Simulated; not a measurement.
Er+, 67 electrons, occupied as [Xe] 4f12 6s1. All-electron calculation, Dirac Kohn-Sham, SOGGA, spin-unpolarised, spherical densities, point nucleus; open shells are shared between the two j in proportion to 2j + 1. Program: a radial shooting solver on a logarithmic mesh with Libxc functionals.

Unscreened Slater integrals over Kohn-Sham orbitals (eV). Large and small components are both included.

\begin{tabular}{lr}
integral & value \\ \hline
F0(6s1/2,6s1/2) & 6.7528 \\
F0(6s1/2,4f7/2) & 8.7945 \\
G3(6s1/2,4f7/2) & 0.33516 \\
F0(6s1/2,4f5/2) & 8.8073 \\
G3(6s1/2,4f5/2) & 0.31924 \\
F0(6s1/2,5p3/2) & 8.3982 \\
G1(6s1/2,5p3/2) & 0.71071 \\
F0(4f7/2,4f7/2) & 31.023 \\
F2(4f7/2,4f7/2) & 14.246 \\
F4(4f7/2,4f7/2) & 8.8484 \\
F6(4f7/2,4f7/2) & 6.3416 \\
F0(4f7/2,4f5/2) & 31.363 \\
F2(4f7/2,4f5/2) & 14.427 \\
F4(4f7/2,4f5/2) & 8.9659 \\
G2(4f7/2,4f5/2) & 14.389 \\
G4(4f7/2,4f5/2) & 8.9435 \\
G6(4f7/2,4f5/2) & 6.4113 \\
F0(4f7/2,5p3/2) & 19.263 \\
F2(4f7/2,5p3/2) & 6.4564 \\
G2(4f7/2,5p3/2) & 3.5155 \\
G4(4f7/2,5p3/2) & 2.6502 \\
F0(4f5/2,4f5/2) & 31.710 \\
F2(4f5/2,4f5/2) & 14.616 \\
F4(4f5/2,4f5/2) & 9.0885 \\
F0(4f5/2,5p3/2) & 19.357 \\
F2(4f5/2,5p3/2) & 6.4001 \\
G2(4f5/2,5p3/2) & 3.4098 \\
G4(4f5/2,5p3/2) & 2.5841 \\
F0(5p3/2,5p3/2) & 16.064 \\
F2(5p3/2,5p3/2) & 8.5943 \\
\end{tabular}

Cost: the calculation behind this needed 0.21 s of wall time on one thread (processor not recorded).
